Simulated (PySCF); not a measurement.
IK, singlet, at a GFN2-xTB geometry (such geometries of metal compounds can be far from the true shape) (core potentials on I).

The PySCF input:
```python
from pyscf import gto, scf, dft

mol = gto.M(
    atom='''
K    -0.00000000   -0.00000000   -2.32381628
I     0.00000000    0.00000000    0.83306621
''',
    basis='def2-tzvpd',
    ecp={'I': 'def2-tzvpd'},
    verbose=4,
)

mf = dft.RKS(mol)
mf.xc = 'b3lyp'
mf = mf.density_fit(auxbasis='def2-universal-jkfit')
mf.kernel()
```

Q: Give the dipole moment at the level DF-B3LYP/def2-TZVPD (PySCF).

A: 11.34 D

Q: What HOMO energy does DF-B3LYP/def2-TZVPD give?

A: -5.21 eV

Q: Estimate the nuclear repulsion energy that DF-B3LYP/def2-TZVPD returns for this input.

A: 79.6226 Eh

Q: What is the computed number of basis functions (DF-B3LYP/def2-TZVPD)?

A: 95

Q: Estimate the HOMO-LUMO gap that DF-B3LYP/def2-TZVPD returns for this input.

A: 3.33 eV

Q: Give the total energy at the level DF-B3LYP/def2-TZVPD.

A: -897.8262 Eh
